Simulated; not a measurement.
The numbers below are computed, except where a source is named.
The berkelium ion Bk3+, configuration [Rn] 5f7 6d1 (not the ground configuration).

Code: a radial shooting solver on a logarithmic mesh with Libxc functionals. Model: scalar-relativistic Kohn-Sham, r2SCAN, spin-unpolarised, spherical densities, finite nucleus; meta-GGA in the generalised Kohn-Sham scheme; Fermi nuclear charge, rms radius 5.82 fm (estimated from 0.836 A^(1/3) + 0.57 fm).

Energy parts (hartree):
total: -32049.9455
kinetic: 38547.7934
electron-nucleus: -81799.7375
Hartree: 11720.7726
exchange-correlation: -518.7740

Orbitals (lengths in bohr, moments of r in powers of bohr; <r^-3> diverges for s and p1/2):
orbital  occ.  eigenvalue (hartree)  <r^-3>      <r^2>       <r^4>
1s          2             -4859.615       -  0.0002247   1.472e-07
2s          2             -930.0174       -   0.003331  0.00001960
2p          6             -757.9019   59720   0.003069  0.00001889
3s          2             -240.3356       -    0.02133   0.0006881
3p          6             -193.0004   14820    0.02339   0.0008570
3d         10             -155.0712    1560    0.01960   0.0006682
4s          2             -64.38009       -    0.09730     0.01350
4p          6             -48.90286    4011     0.1151     0.01923
4d         10             -34.38922   389.5     0.1249     0.02385
4f         14             -19.46017   88.79     0.1203     0.02531
5s          2             -15.63640       -     0.4056      0.2296
5p          6             -10.74297   997.2     0.5175      0.3806
5d         10              -5.83008   81.67     0.7002      0.7358
6s          2              -3.20465       -      1.905       5.163
6p          6              -1.99186   169.8      2.845       11.79
5f          7              -1.32519   10.07      1.510       4.408
6d          1              -0.89798   8.325      5.898       54.44

The highest occupied level is 6d at -24.435 eV. The electron density at the nucleus is 1.054e+07 e/bohr^3 (large components only).

The run behind this took 0.14 s of wall time on one thread (processor not recorded).
